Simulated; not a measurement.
Calculated with an electronic-structure code (gas phase, PBE0-D4/def2-TZVP geometries, no zero-point term in ΔE). CCSD(T)/CBS adds triple-zeta CCSD(T) − MP2 to the extrapolated MP2 energy (def2 sets, frozen cores). Functionals use def2-TZVPP. HSE06 is defined as in plane-wave codes. def2 core potentials past Kr. For Sn outer-core shells are correlated without core-valence functions, which leaves a few kJ/mol of doubt a bond. Each species was taken in one conformer, which may not be the lowest.

Reaction (formal exchange of groups at a C–C bond): `C=C(C)C(C)(C)C` + `[CH3][Sn][NH2]` → `C[CH2][Sn][NH2]` + `C=C(C)C(C)C`

(1) Is it downhill or uphill in electronic energy at CCSD(T)/CBS, and by how much? (Best estimate.)

(2) What do these levels give: BLYP-D4, r2SCAN0-D4, HSE06-D4, B2PLYP, PBE-QIDH, PBE, revPBE, r2SCANh, CAM-B3LYP, CCSD/def2-SVP, MP2/CBS(def2), CCSD/CBS(def2)? (Best estimate.)

Largest T1 diagnostic among the species: 0.016.

Results:

(1) The program gave: Uphill: ΔE = +17.5 kJ/mol.

(2) The calculation gave: BLYP-D4 9.9, r2SCAN0-D4 16.1, HSE06-D4 12.4, B2PLYP 11.1, PBE-QIDH 15.9, PBE 7.5, revPBE 1.1, r2SCANh 14.6, CAM-B3LYP 10.3, CCSD/def2-SVP 12.3, MP2/CBS(def2) 20.4, CCSD/CBS(def2) 15.3 kJ/mol.

Leaving LDA and LC-ωPBE aside and taking each functional with its dispersion term where it has one, the values, not all of them listed here, spread over 8.0 kJ/mol, from BLYP-D4 to B97M-V. LDA lies +13.8 kJ/mol from PBE without D4. In def2-TZVPP, CCSD(T) changes the Hartree–Fock value by +13.8 kJ/mol (the triples alone add +2.2 kJ/mol) and MP2 changes it by +16.8 kJ/mol. The D4 term adds +5.8 kJ/mol with B3LYP and +3.3 kJ/mol with PBE0; it sums over pairs of atoms, weighted by their polarisabilities, and B3LYP, whose exchange is more repulsive, gets the larger term.

B3LYP here is the variant with VWN-RPA as its local correlation; programs differ in this.

Wall-clock times of runs on species here (8 to 21 atoms): BLYP-D4/def2-TZVPP single point (4 runs), 1.6 to 15 s each on 2 to 4 threads, plus one NVIDIA H100 GPU for 2 of the runs; PBE0-D4/def2-TZVP vibrational analysis (2 runs), 75 s to 2.4 min each on 2 to 4 threads. They ran on AMD EPYC 7R13 or Arm Neoverse V2 (where recorded). Some hosts and some GPUs were shared, and the program was a development build.
